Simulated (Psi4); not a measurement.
Here is a job for Psi4.
```
memory 2 GB

molecule mol {
0 2
C     0.003336   -0.168612   -1.162041
C    -0.000512    0.025874    0.178321
N    -0.003815    0.192819    1.328877
H     0.932323   -0.249064   -1.696896
H    -0.922563   -0.244247   -1.702920
}

set {
  basis 6-31g**
  reference uhf
}

energy('scs-mp2')
print_variables()
```

**Question.** Estimate the total energy that Psi4 with SCS-MP2/6-31G** returns for this input.

**Answer.** -131.6901 Eh

**Question.** Estimate the SCF-reference <S^2> that SCS-MP2/6-31G** returns for this input.

**Answer.** 0.933

**Question.** Estimate the number of basis functions that SCS-MP2/6-31G** returns for this input.

**Answer.** 55

**Question.** Estimate the plain MP2 correlation energy, before spin-component scaling, that the SCS-MP2/6-31G** run prints for this input.

**Answer.** -0.3889 Eh. The SCS-MP2 total energy contains the scaled value instead, -0.3806 Eh.

**Question.** What nuclear repulsion energy does SCS-MP2/6-31G** give?

**Answer.** 53.5278 Eh

These values belong to the state on which the SCF converged, which isn't shown to be the lowest.
